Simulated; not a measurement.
The gradient vanishes at this geometry of O3Ti2.

```xyz
5

O      1.2830    -0.2519    -0.7285
Ti     0.3878     1.2060     0.0248
Ti    -1.2060    -0.3878     0.0248
O      0.2519    -1.2830    -0.7285
O     -0.7168     0.7168     1.4076
```
Charge 0, spin multiplicity 1.

A frequency calculation with B3LYP (VWN5)-D3(BJ)/def2-TZVP, restricted as run follows. What does it show?

First-order saddle, 87i cm⁻¹. Modes (cm⁻¹): 87i, 152, 190, 389, 453, 553, 658, 784, 912. The lowest imaginary mode moves mainly O1, O4. Stepping along it and relaxing lowers the energy by 498.0 kJ/mol: the atoms rearrange to a network that is three-dimensional, 5 bonds (1 O with 1 neighbour, 2 O with 2 neighbours, 1 Ti with 2 neighbours, 1 Ti with 3 neighbours), and the point group is then Cs (minimum). The finite-difference Hessian keeps the D3 coordination weights fixed. Another start of this set ends 38.01 kJ/mol lower than the final point (three-dimensional, 6 Ti–O bonds (3 O with 2 Ti neighbours, 2 Ti with 3 O neighbours) and a short Ti–Ti contact; D3h). The multiplicity was held at 1; other spin states were not compared, and one may lie lower.
